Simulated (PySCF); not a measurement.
Optical rotation: `InChI=1S/C6H6BrF/c1-3-5(7)6(8)4-2/h1,4-6H,2H2/t5-,6+/m1/s1`

Geometry:
```tsv
atom	x (Å)	y (Å)	z (Å)
C1	3.214	-0.508	0.892
C2	2.132	-0.014	0.757
C3	0.838	0.570	0.520
Br4	1.022	2.042	-0.789
C5	-0.164	-0.464	-0.028
F6	-0.253	-1.467	0.915
C7	-1.514	0.138	-0.289
C8	-2.550	-0.012	0.514
H9	4.157	-0.940	1.044
H10	0.440	1.028	1.429
H11	0.241	-0.931	-0.937
H12	-1.574	0.726	-1.193
H13	-2.489	-0.607	1.410
H14	-3.501	0.440	0.293
```

The calculation used PySCF 2.14.0, TDDFT wB97X-D/aug-cc-pVDZ circular dichroism and optical rotation, one conformer, gas phase. Geometry: GFN2-xTB.

The molecule is flexible and this is one conformer; a measurement averages over conformers. The calculation is non-relativistic, which matters for the atoms heavier than Zn.

Stereocentres: C3 R, C5 S.

What is the specific rotation at 633, 589.3, 546, 436, 405, 365, 355 nm?

[α] in deg dm⁻¹ (g/mL)⁻¹:
| λ (nm) | origin-invariant length gauge | modified velocity gauge | length gauge (centre of mass) | isotropic polarisability (au) |
| --- | --- | --- | --- | --- |
| 633 | +31.9 | +27.4 | +31.7 | 96.9 |
| 589.3 | +37.3 | +32.0 | +37.1 | 97.4 |
| 546 | +44.2 | +37.8 | +43.9 | 97.9 |
| 436 | +73.9 | +63.0 | +73.5 | 100.4 |
| 405 | +88.0 | +74.9 | +87.5 | 101.5 |
| 365 | +113.2 | +96.0 | +112.7 | 103.6 |
| 355 | +121.2 | +102.6 | +120.7 | 104.2 |

And for the mirror image at 589.3 nm?

-37.3 deg dm⁻¹ (g/mL)⁻¹ (origin-invariant length gauge): the same size and the opposite sign.

What is the molar rotation [Φ] = [α]·M/100 of the geometry above at 589.3 nm?

With M = 177.02 g/mol, +66.0 deg cm² dmol⁻¹ (origin-invariant length gauge).

The first excitation lies at 5.55 eV (223 nm) with R = +0.9 × 10⁻⁴⁰ esu² cm² (velocity form).

Cost: the PySCF run behind this (14 atoms in its input) took 3.1 min on one thread of Arm Neoverse V1, with a peak memory of 1.2 GiB. The host was shared with other jobs, which can slow a run.
